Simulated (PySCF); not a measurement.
CH₆AlCl₂N, neutral, multiplicity 1. Atoms are numbered in the order given.

```xyz
11

Al     0.1362     0.3082     0.0000
Cl     0.3018    -0.8564     1.8111
Cl     0.3018    -0.8564    -1.8111
C      0.8568     2.1269     0.0000
H      1.9668     2.1061     0.0000
H      0.5475     2.7010    -0.8992
H      0.5475     2.7010     0.8992
N     -1.9141     0.4843     0.0000
H     -2.2816     0.0014    -0.8339
H     -2.2816     0.0014     0.8339
H     -2.2747     1.4489     0.0000
```
Charge 0, spin multiplicity 1.

Geometry: PBE-D3(BJ)/def2-SVP. The structure was generated by enumeration; whether it is a known compound was not checked.

Calculation: PySCF with PBE-D3(BJ)/def2-SVP.

Frequencies are harmonic and unscaled.

Computed harmonic wavenumbers and intensities:
```
mode  ν (cm⁻¹)  IR (km/mol)    moving atoms (share of kinetic energy)
----  --------  -----------  ----------------------------------------
1           94          0.0                                    H 99 %
2          107          0.0                                    H 95 %
3          121          7.3           Cl 42 %, N 23 %, H 18 %, C 16 %
4          127          5.2           N 34 %, H 29 %, Cl 25 %, C 11 %
5          153          0.0          H 30 %, Cl 29 %, C 24 %, Al 12 %
6          160          0.3   Cl 41 %, Al 20 %, H 17 %, C 12 %, N 9 %
7          187         25.8  Al 29 %, Cl 22 %, N 20 %, H 19 %, C 10 %
8          394         11.9          Cl 55 %, C 16 %, N 12 %, Al 10 %
9          437         20.0                   Al 41 %, N 38 %, H 15 %
10         489         40.9                  Al 40 %, Cl 36 %, H 19 %
11         563          4.0                    H 72 %, C 14 %, N 10 %
12         594         16.4                            H 75 %, N 10 %
13         649         63.5                   H 48 %, C 29 %, Al 22 %
14         700        178.4                   H 61 %, Al 20 %, C 14 %
15         701        137.9                   H 47 %, Al 30 %, C 17 %
16        1159        228.5                            H 82 %, N 18 %
17        1173         21.0                            H 79 %, C 21 %
18        1377          0.9                                    H 95 %
19        1385          1.3                                    H 96 %
20        1556         18.4                                    H 95 %
21        1573         16.6                                    H 95 %
22        2962          4.8                                    H 97 %
23        3057         11.0                             H 91 %, C 9 %
24        3061          5.3                             H 91 %, C 9 %
25        3363         12.2                                    H 98 %
26        3486         55.1                             H 92 %, N 8 %
27        3501         44.3                             H 92 %, N 8 %
```
